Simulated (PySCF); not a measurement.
Chain-length series, n-germane fluoro/fluoro (end groups after the name). All species are isolated molecules in the gas phase. One relaxed conformer stands for each flexible species; it need not be the lowest. Strings in code marks are SMILES.

Method: PBE0-D3(BJ)/def2-TZVP // PBE-D3(BJ)/def2-SVP (PySCF). All candidates: neutral, multiplicity 1. Excitations are Tamm–Dancoff values on a coarser integration grid. The basis has no diffuse functions, so Rydberg states are missing or too high.

The T1 excitation (TDA) is 5.01 eV. The brightest of the four lowest singlets (TDA) is 5.82 eV and the HOMO–LUMO gap is 6.85 eV.

**Question.** Identify which member has these values.
A) `[F][GeH2][GeH2][GeH2][F]` (F–Ge–Ge–Ge torsion 178°, Ge–Ge–Ge–F torsion 178°)
B) `[F][GeH2][GeH2][GeH2][GeH2][GeH2][GeH2][GeH2][GeH2][F]`
C) `[F][GeH2][GeH2][GeH2][GeH2][GeH2][GeH2][GeH2][F]`
D) `[F][GeH2][GeH2][GeH2][GeH2][GeH2][F]`

**Answer.** A, `[F][GeH2][GeH2][GeH2][F]` (F–Ge–Ge–Ge torsion 178°, Ge–Ge–Ge–F torsion 178°). The others give `[F][GeH2][GeH2][GeH2][GeH2][GeH2][GeH2][GeH2][F]`: 4.35 eV, 5.15 eV, 5.74 eV; `[F][GeH2][GeH2][GeH2][GeH2][GeH2][F]`: 4.60 eV, 5.49 eV, 6.18 eV; `[F][GeH2][GeH2][GeH2][GeH2][GeH2][GeH2][GeH2][GeH2][F]`: 4.26 eV, 5.00 eV, 5.58 eV
